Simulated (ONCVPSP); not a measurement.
LDA (Perdew-Wang 92) ONCV dataset for Tm (Z = 69), scalar-relativistic all-electron reference.

Input for ONCVPSP 4.0.1:

```
# ATOM AND REFERENCE CONFIGURATION
# atsym  z   nc   nv     iexc    psfile
  Tm 69.00    9    4  -001012      upf
#
#   n    l    f
    1    0    2.00
    2    0    2.00
    2    1    6.00
    3    0    2.00
    3    1    6.00
    3    2   10.00
    4    0    2.00
    4    1    6.00
    4    2   10.00
    4    3   13.00
    5    0    2.00
    5    1    6.00
    6    0    1.00
#
# PSEUDOPOTENTIAL AND OPTIMIZATION
# lmax
    3
#
#   l,   rc,      ep,       ncon, nbas, qcut
    0    1.75    0.00    3    8    5.70
    1    2.10    0.00    3    6    5.80
    2    1.70    0.38    4    9    4.90
    3    0.80    0.00    5   10   24.60
#
# LOCAL POTENTIAL
# lloc, lpopt,  rc(5),   dvloc0
    4    4    0.75    1.00
#
# VANDERBILT-KLEINMAN-BYLANDER PROJECTORs
# l, nproj, debl
    0    2    2.60
    1    2    2.00
    2    2    2.00
    3    3    3.90
#
# MODEL CORE CHARGE
# icmod, fcfact, rcfact
    1    0.75    0.00
#
# LOG DERIVATIVE ANALYSIS
# epsh1, epsh2, depsh
   -4.00    5.00    0.02
#
# OUTPUT GRID
# rlmax, drl
    6.00    0.01
#
# TEST CONFIGURATIONS
# ncnf
    4
# nvcnf
#   n    l    f
    4
    4    3   13.00
    5    0    2.00
    5    1    6.00
    6    0    2.00
#
    4
    4    3   13.00
    5    0    2.00
    5    1    6.00
    6    0    0.00
#
    4
    4    3   12.00
    5    0    2.00
    5    1    6.00
    6    0    0.00
#
    5
    4    3   13.00
    5    0    2.00
    5    1    6.00
    6    0    1.50
    5    2    0.50
#
```

Command:

```bash
oncvpsp.x < Tm.dat > Tm.out
```

Output (shortened: citation, most of the input echo, consistency checks and plot data are left out):

```
ONCVPSP  (Optimized Norm-Conservinng Vanderbilt PSeudopotential)
scalar-relativistic version 4.0.1

#   n    l    f        energy (Ha)
    1    0    2.00    -2.1772459E+03
    2    0    2.00    -3.6758132E+02
    2    1    6.00    -3.2470109E+02
    3    0    2.00    -8.2782089E+01
    3    1    6.00    -6.9799443E+01
    3    2   10.00    -5.3743810E+01
    4    0    2.00    -1.6483043E+01
    4    1    6.00    -1.2215122E+01
    4    2   10.00    -6.5481521E+00
    4    3   13.00    -3.6969201E-01
    5    0    2.00    -2.2183725E+00
    5    1    6.00    -1.2441061E+00
    6    0    1.00    -3.4698159E-01

Reference configufation results
  iterations    40
  all-electron total energy (Ha)   -1.35587814D+04

Begin loop to  construct optimized pseudo wave functions
and semi-local pseudopoentials for all angular momenta

Calculating optimized projector #   1

 for l=   0

    Fraction of norm inside rc  0.889949
    Optimizing pswf for qcut=   5.70 a_B^-1,  ecut=  16.22 Ha
    Residual kinetic energy error=  6.36D-05 Ha

    Energy error per electron        Cutoff
         Ha          eV             Ha
         0.01000     0.27211        9.48
         0.00100     0.02721       12.88
         0.00010     0.00272       15.96
         0.00001     0.00027       64.98

Calculating optimized projector #   2

 for l=   0

    Fraction of norm inside rc  0.047918
    Optimizing pswf for qcut=   5.70 a_B^-1,  ecut=  16.22 Ha
    Residual kinetic energy error=  3.33D-05 Ha

    Energy error per electron        Cutoff
         Ha          eV             Ha
         0.01000     0.27211        6.50
         0.00100     0.02721       11.72
         0.00010     0.00272       14.83
         0.00001     0.00027       23.72

   Wellstate for l =  1  n =  7
     eigenvalue =   0.7559
     asymptotic potential =   1.2559
     half-point radius =  4.7344

Calculating optimized projector #   1

 for l=   1

    Fraction of norm inside rc  0.881883
    Optimizing pswf for qcut=   5.80 a_B^-1,  ecut=  16.85 Ha
    Residual kinetic energy error=  1.06D-06 Ha

    Energy error per electron        Cutoff
         Ha          eV             Ha
         0.01000     0.27211        6.52
         0.00100     0.02721        8.48
         0.00010     0.00272       10.24
         0.00001     0.00027       11.68

Calculating optimized projector #   2

 for l=   1

    Fraction of norm inside rc  0.089444
    Optimizing pswf for qcut=   5.80 a_B^-1,  ecut=  16.85 Ha
    Residual kinetic energy error=  5.93D-06 Ha

    Energy error per electron        Cutoff
         Ha          eV             Ha
         0.01000     0.27211        5.81
         0.00100     0.02721        7.73
         0.00010     0.00272        9.82
         0.00001     0.00027       16.15

WARNING wellstate: moderately localized bound state found for n= 5 l=  2
WARNING scattering state with energy  0.05000000
WARNING will be used for the first projector

   Wellstate for l =  2  n =  6
     eigenvalue =   0.0500
     asymptotic potential =   0.5500
     half-point radius =  9.0867

   Wellstate for l =  2  n =  7
     eigenvalue =   2.0500
     asymptotic potential =   2.5500
     half-point radius =  3.7787

Calculating optimized projector #   1

 for l=   2

    Fraction of norm inside rc  0.087996
    Optimizing pswf for qcut=   4.90 a_B^-1,  ecut=  12.01 Ha
    Residual kinetic energy error=  6.20D-05 Ha

    Energy error per electron        Cutoff
         Ha          eV             Ha
         0.01000     0.27211        6.12
         0.00100     0.02721        9.04
         0.00010     0.00272       11.48
         0.00001     0.00027       18.23

Calculating optimized projector #   2

 for l=   2

    Fraction of norm inside rc  0.101422
    Optimizing pswf for qcut=   4.90 a_B^-1,  ecut=  12.01 Ha
    Residual kinetic energy error=  7.20D-04 Ha

    Energy error per electron        Cutoff
         Ha          eV             Ha
         0.01000     0.27211        8.76
         0.00100     0.02721       11.54
         0.00010     0.00272       14.30
         0.00001     0.00027       23.07

   Wellstate for l =  3  n =  6
     eigenvalue =   3.5303
     asymptotic potential =   4.0303
     half-point radius =  2.5046

   Wellstate for l =  3  n =  7
     eigenvalue =   7.4303
     asymptotic potential =   7.9303
     half-point radius =  2.2924

Calculating optimized projector #   1

 for l=   3

    Fraction of norm inside rc  0.621523
    Optimizing pswf for qcut=  24.58 a_B^-1,  ecut= 302.16 Ha
    Residual kinetic energy error=  2.94D-05 Ha

    Energy error per electron        Cutoff
         Ha          eV             Ha
         0.01000     0.27211      202.97
         0.00100     0.02721      234.29
         0.00010     0.00272      263.07

Calculating optimized projector #   2

 for l=   3

    Fraction of norm inside rc  0.038875
    Optimizing pswf for qcut=  24.58 a_B^-1,  ecut= 302.16 Ha
    Residual kinetic energy error=  3.18D-07 Ha

    Energy error per electron        Cutoff
         Ha          eV             Ha
         0.01000     0.27211      176.47
         0.00100     0.02721      216.24
         0.00010     0.00272      248.35
         0.00001     0.00027      272.60

Calculating optimized projector #   3

 for l=   3

    Fraction of norm inside rc  0.027945
    Optimizing pswf for qcut=  24.58 a_B^-1,  ecut= 302.16 Ha
    Residual kinetic energy error=  1.08D-06 Ha

    Energy error per electron        Cutoff
         Ha          eV             Ha
         0.01000     0.27211      184.81
         0.00100     0.02721      226.33
         0.00010     0.00272      258.27
         0.00001     0.00027      282.54

Construct Vanderbilt / Kleinmman-Bylander projectors

B matrix Hermiticity error, ll=   0
   1   2    1.9472E-04

  Orthonormal projector coefficients  1.8930E+01  1.5565E+00

B matrix Hermiticity error, ll=   1
   1   2   -1.8985E-04

  Orthonormal projector coefficients  1.3010E+01  8.2365E-01

B matrix Hermiticity error, ll=   2
   1   2    8.4573E-05

  Orthonormal projector coefficients  9.2486E+00  6.8646E-01

B matrix Hermiticity error, ll=   3
   1   2   -9.1183E-04
   1   3    1.5121E-03
   2   3    2.6263E-04

  Orthonormal projector coefficients -6.8886E+01 -2.8147E+01 -4.8803E+00

Model core correction analysis
  based on d2Exc/dn_idn_j

d2excae - all-electron derivatives

   -1.913928D-02   -1.165746D-02   -8.706258D-03   -8.975159D-04
   -1.165732D-02   -2.345261D-02   -2.043563D-02   -1.441640D-03
   -8.706131D-03   -2.043561D-02   -2.016685D-02   -1.479435D-03
   -8.975181D-04   -1.441661D-03   -1.479476D-03   -3.074349D-04

d2excps - pseudofunction derivatives with no core correction

   -3.910084D-02   -1.855818D-02   -1.223092D-02   -1.533678D-03
   -1.855818D-02   -2.385649D-02   -2.093379D-02   -1.521170D-03
   -1.223087D-02   -2.093376D-02   -2.060219D-02   -1.549588D-03
   -1.533699D-03   -1.521195D-03   -1.549629D-03   -3.170826D-04

rms 2nd derivative error    5.702157E-03

Polynomial model core charge

d2excps - pseudofunction derivatives with core correction

   -2.127345D-02   -1.302483D-02   -9.510732D-03   -1.004107D-03
   -1.302473D-02   -2.044109D-02   -1.883570D-02   -1.243109D-03
   -9.510619D-03   -1.883563D-02   -1.917792D-02   -1.392277D-03
   -1.004110D-03   -1.243122D-03   -1.392316D-03   -2.923595D-04

rms 2nd derivative error    1.246808E-03

Pseudoatom total energy -220.808156

Diagnostic tests using Vanderbilt-Kleinman-Bylander pseudopotentials
  1 or more projectors used as specified by nproj input data

   l    rcore       rmatch      e in        delta e   norm test  slope test

   0   1.7503986   1.8035445  -2.2183725   0.0000535   1.0002089   1.0002336
   0   1.7503986   1.8035445  -0.3469816   0.0000032   1.0000376   1.0000362

   1   2.1070477   2.1710222  -1.2441061   0.0000022   1.0000932   1.0001006
   1   2.1070477   2.1710222   0.7558940   0.0000463   1.0002661   1.0002661

   2   1.7090117   1.7609010   0.0500000   0.0000095   1.0001379   1.0001379
   2   1.7090117   1.7609010   2.0500000   0.0000032   1.0003436   1.0003436

   3   0.8042656   0.8286848  -0.3696920  -0.0000326   1.0004086   1.0001201
   3   0.8042656   0.8286848   3.5303080  -0.0001044   1.0008981   1.0008981
   3   0.8042656   0.8286848   7.4303080   0.0004689   1.0010632   1.0010632

 Testing for bound ghosts
   n   l    E NL Schr. Eq   E Basis Diag.   E Cutoff

       0                       -5.458227     86.05  WARNING - GHOST(-)
   1   0       -2.218319       -2.218349     86.05
   2   0       -0.346978       -0.278448     86.05

   2   1       -1.244104       -1.243859     35.07

   3   2       -0.251530       -0.220413    151.43

   4   3       -0.369725       -0.339657   1143.90

 Testing for highly-localized positive-energy ghosts
       l    <radius>/rc     E Basis Diag.   E Cutoff

       1        0.247333        1.990477     35.07  WARNING - GHOST(+)

Test configuration 0

   n   l     f        eae           eps        diff
   1   0  2.0000-2177.24586455
   2   0  2.0000 -367.58132475
   2   1  6.0000 -324.70108999
   3   0  2.0000  -82.78208857
   3   1  6.0000  -69.79944289
   3   2 10.0000  -53.74381030
   4   0  2.0000  -16.48304335
   4   1  6.0000  -12.21512209
   4   2 10.0000   -6.54815213
   4   3 13.0000   -0.36969201   -0.36972463   -3.26D-05
   5   0  2.0000   -2.21837248   -2.21831894    5.35D-05
   5   1  6.0000   -1.24410605   -1.24410387    2.19D-06
   6   0  1.0000   -0.34698159   -0.34697843    3.16D-06

    Total energies and differences
      AE_ref= -1.35587814D+04  AE_tst= -1.35587814D+04  dif=  0.00D+00
      PS_ref= -2.20808156D+02  PS_tst= -2.20808156D+02  dif=  1.68D-12
      PSP excitation error= -1.68D-12

Test configuration 1

   n   l     f        eae           eps        diff
   1   0  2.0000-2176.99741187
   2   0  2.0000 -367.33387526
   2   1  6.0000 -324.45349987
   3   0  2.0000  -82.53602471
   3   1  6.0000  -69.55335117
   3   2 10.0000  -53.49758609
   4   0  2.0000  -16.23638249
   4   1  6.0000  -11.96823905
   4   2 10.0000   -6.30096001
   4   3 13.0000   -0.12195142   -0.12180775    1.44D-04
   5   0  2.0000   -1.96781231   -1.96797144   -1.59D-04
   5   1  6.0000   -0.99431410   -0.99438453   -7.04D-05
   6   0  2.0000   -0.14817348   -0.14818206   -8.58D-06

    Total energies and differences
      AE_ref= -1.35587814D+04  AE_tst= -1.35590278D+04  dif= -2.46D-01
      PS_ref= -2.20808156D+02  PS_tst= -2.21053679D+02  dif= -2.46D-01
      PSP excitation error= -8.74D-04

Test configuration 2

   n   l     f        eae           eps        diff
   1   0  2.0000-2177.53512883
   2   0  2.0000 -367.86858245
   2   1  6.0000 -324.98855735
   3   0  2.0000  -83.06703436
   3   1  6.0000  -70.08442916
   3   2 10.0000  -54.02900855
   4   0  2.0000  -16.76891795
   4   1  6.0000  -12.50134074
   4   2 10.0000   -6.83483951
   4   3 13.0000   -0.65694557   -0.65730053   -3.55D-04
   5   0  2.0000   -2.50962766   -2.50922342    4.04D-04
   5   1  6.0000   -1.53324501   -1.53309420    1.51D-04

    Total energies and differences
      AE_ref= -1.35587814D+04  AE_tst= -1.35583289D+04  dif=  4.53D-01
      PS_ref= -2.20808156D+02  PS_tst= -2.20355673D+02  dif=  4.52D-01
      PSP excitation error=  4.01D-05

Test configuration 3

   n   l     f        eae           eps        diff
   1   0  2.0000-2178.21922328
   2   0  2.0000 -368.57168362
   2   1  6.0000 -325.68911531
   3   0  2.0000  -83.79433437
   3   1  6.0000  -70.81124110
   3   2 10.0000  -54.75356090
   4   0  2.0000  -17.48607302
   4   1  6.0000  -13.21376994
   4   2 10.0000   -7.53979386
   4   3 12.0000   -1.32655573   -1.32602826    5.27D-04
   5   0  2.0000   -3.09318432   -3.09762135   -4.44D-03
   5   1  6.0000   -2.07710540   -2.07784742   -7.42D-04

    Total energies and differences
      AE_ref= -1.35587814D+04  AE_tst= -1.35573453D+04  dif=  1.44D+00
      PS_ref= -2.20808156D+02  PS_tst= -2.19373599D+02  dif=  1.43D+00
      PSP excitation error=  1.51D-03

Test configuration 4

   n   l     f        eae           eps        diff
   1   0  2.0000-2176.98840509
   2   0  2.0000 -367.32388087
   2   1  6.0000 -324.44352873
   3   0  2.0000  -82.52642164
   3   1  6.0000  -69.54374229
   3   2 10.0000  -53.48786869
   4   0  2.0000  -16.22646885
   4   1  6.0000  -11.95821597
   4   2 10.0000   -6.29072608
   4   3 13.0000   -0.11134441   -0.11173534   -3.91D-04
   5   0  2.0000   -1.95574422   -1.95601963   -2.75D-04
   5   1  6.0000   -0.98319555   -0.98314384    5.17D-05
   6   0  1.5000   -0.14648302   -0.14651724   -3.42D-05
   5   2  0.5000   -0.03177281   -0.03169501    7.78D-05

    Total energies and differences
      AE_ref= -1.35587814D+04  AE_tst= -1.35589712D+04  dif= -1.90D-01
      PS_ref= -2.20808156D+02  PS_tst= -2.20996650D+02  dif= -1.88D-01
      PSP excitation error= -1.29D-03
```

Note: ghosts flagged at negative energy: s at -148.5 eV; GHOST(+) flagged for p at 54.2 eV. A true bound ghost makes a file unfit for plane-wave use.

The run took about 10 s on one core of a shared server CPU.
